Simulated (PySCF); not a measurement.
Computed with B3LYP-D3(BJ)/def2-TZVP // BP86-D3(BJ)/def2-SVP (PySCF 2.14.0). All species are isolated molecules in the gas phase. One relaxed conformer stands for a flexible species; it need not be the lowest. B3LYP has the VWN-RPA correlation part, as in Gaussian. 

Reference species: [Mo(OH)4(CH3)2] (neutral, multiplicity 1).

- HOMO: -7.35 eV
- HOMO–LUMO gap: 3.95 eV

Changed species: [Mo(CH3)6] (6 of 6 OH replaced by CH3; the reference has 2 of 6 OH replaced by CH3).

Q: Predict the effect on the HOMO and HOMO–LUMO gap.

A: the HOMO rises by 0.55 eV, to -6.80 eV; the HOMO–LUMO gap increases by 0.48 eV, to 4.43 eV.
